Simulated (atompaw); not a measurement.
**Building the PAW (atompaw) potential for V (PBE, scalar-relativistic).**

atompaw 4.2.0.5 input, output lines left out:

```
V 23
GGA-PBE scalarrelativistic loggrid 1500 logderivrange -5 5 251
4 4 3 0 0 0
4 0 1
4 1 0
3 2 4
0 0 0
c
c
c
v
c
v
v
v
3
2.35 2.10 1.85 2.05
y
1.35
n
n
y
0.45
n
y
0.1
y
2.75
n
custom rrkj vanderbiltortho sinc
4 0 troulliermartins
2.35
2.35
1.65
2.00
2.35
2.35
2.35
2.35
```

Task: Does the generator finish with these settings?

Result: Yes, a potential is produced.

Task: Estimate the cutoffs (Ry, on a coarse ladder) from which the occupation-weighted sum of valence levels, in a spherical-Bessel basis at the reference potential, stays within 10 and 1 mRy of its value at 400 Ry.

Result: 30 Ry and 50 Ry.

Task: What does a ghost test show?

Result: Ghost state, extra bound levels that the all-electron valence spectrum of the same l lacks: s at -18.7 eV. A true bound ghost makes a file unfit for plane-wave use.

Task: Is the overlap operator S = 1 + Σ q|β⟩⟨β| positive definite (Bessel basis up to 400 Ry)?

Result: Yes: its lowest eigenvalue is 0.09 (p channel).

Task: Which valence shell sets the plane-wave cutoff?

Result: 3p: its level needs 30 Ry to come within 1 mRy, against 18 Ry for 3d.

The atompaw run behind this took 12 s on one thread (processor not recorded).
